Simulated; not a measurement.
Reaction (ligand exchange at the Al–C bond): `[AlH2][CH2][SiH2]CCl` + `[CH2]1[NH][AlH]1` → `[AlH2][N]1[CH2][AlH]1` + `C[SiH2]CCl`

Calculated with an electronic-structure code (gas phase, PBE0-D4/def2-TZVP geometries, no zero-point term in ΔE). CCSD(T)/CBS is the MP2 limit (def2-TZVPP, def2-QZVPP) plus CCSD(T) − MP2 in def2-TZVPP, frozen cores. Functionals use def2-TZVPP. B3LYP here is the variant with VWN-RPA as its local correlation; programs differ in this. One conformer a species, not always the lowest.

| level | ΔE (kcal/mol) | difference from CCSD(T)/CBS |
| --- | --- | --- |
| BLYP-D4 | -24.0 | -1.1 |
| r2SCAN-D4 | -23.2 | -0.3 |
| B3LYP-D4 | -23.8 | -0.9 |
| r2SCANh-D4 | -23.1 | -0.2 |
| BHLYP-D4 | -24.2 | -1.3 |
| CAM-B3LYP-D4 | -23.8 | -0.9 |
| ωB97M-V | -22.6 | 0.3 |
| PBE-QIDH | -22.7 | 0.2 |
| PBE | -21.7 | 1.2 |
| PBE0 | -21.8 | 1.1 |
| HF/def2-TZVPP | -25.2 | -2.3 |
| MP2/def2-TZVPP | -24.2 | -1.3 |
| CCSD(T)/def2-TZVPP | -23.5 | -0.6 |
| HF/def2-QZVPP | -25.3 | -2.4 |
| MP2/CBS(def2) | -23.6 | -0.7 |
| CCSD/CBS(def2) | -23.0 | -0.1 |
| CCSD(T)/CBS | -22.9 | 0 |

Largest T1 diagnostic among the species: 0.015.

At CCSD(T), def2-SVP lies −1.2 kcal/mol from the extrapolated value and def2-TZVPP −0.6 kcal/mol. Leaving LDA and LC-ωPBE aside and taking each functional with its dispersion term where it has one, the values, not all of them listed here, spread over 2.7 kcal/mol, from B2PLYP to PBE-D4.

CCSD(T)/CBS has its own doubt, a few kJ/mol and more with outer-core shells, so smaller differences from it don't rank the levels.

Wall times of runs on species here (7 to 13 atoms): BLYP-D4/def2-TZVPP single point (4 runs), 1.2 to 7.5 s each; PBE0-D4/def2-TZVPP single point (4 runs), 1.4 to 12 s each; B97M-V/def2-TZVPP single point (4 runs), 4.7 to 28 s each; PBE0-D4/def2-TZVP vibrational analysis (4 runs), 42 s to 8.9 min each. They ran on 2 to 4 threads of AMD EPYC 7571 or Arm Neoverse V2. The hosts were shared, and the program was a development build.
